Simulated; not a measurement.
Ideal-gas functions of Cl$_{2}$FHSn, SMILES `[F][SnH]([Cl])[Cl]` at 298.15 K and 1 bar, from a frequency run at PBE0-D4/def2-TZVP.

Molar mass 209.62 g/mol, point group Cs (symmetry number 1), electronic degeneracy 1, moments of inertia 165.177, 279.545, 377.929 u Å². Harmonic wavenumbers (cm⁻¹, unscaled): 110, 146, 156, 389, 400, 543, 550, 646, 2009.

Use S(trans) = R[1.5 ln M + 2.5 ln T − 1.1517]; rotational temperatures θ = 24.2544 K / I; S(rot) = R[ln(√π/σ · √(T³/θAθBθC)) + 1.5]; for each mode x = 1.438777 ν̃/T, S = R[x/(eˣ − 1) − ln(1 − e⁻ˣ)] and H = RT x/(eˣ − 1); 1 cm⁻¹ = 0.0119627 kJ/mol; R = 8.31446 J/(mol·K).

Task: By hand: the entropy, in J/(mol·K).

Result: Translation 175.5. Rotation: θ = 0.1468, 0.0868, 0.0642 K, giving 117.8. Vibration, mode by mode: 13.68, 11.40, 10.87, 4.20, 4.03, 2.34, 2.28, 1.58, 0.01, in all 50.4. Electronic 0.0. Sum 343.7 J/(mol·K).

Task: By hand: H − E and G − E in kJ/mol, counted from the electronic energy.

Result: Zero-point energy ½ × 4949 × 0.0119627 = 29.6; thermal vibration 8.3; translation, rotation and pV give 4 RT = 9.9. H − E = 47.8 kJ/mol, and G − E = 47.8 − 298.15 × 343.7/1000 = -54.7 kJ/mol.

Vibration gives 15 % of the entropy, 25.1 J/(mol·K) of it from the modes under 150 cm⁻¹: soft modes count most, and the harmonic formula is weakest for them.

Wall-clock times of runs on this molecule (5 atoms): PBE0-D4/def2-TZVP relaxation, 25 s; PBE0-D4/def2-TZVP vibrational analysis, 99 s. They ran on 2 threads (processor not recorded). The program was a development build.
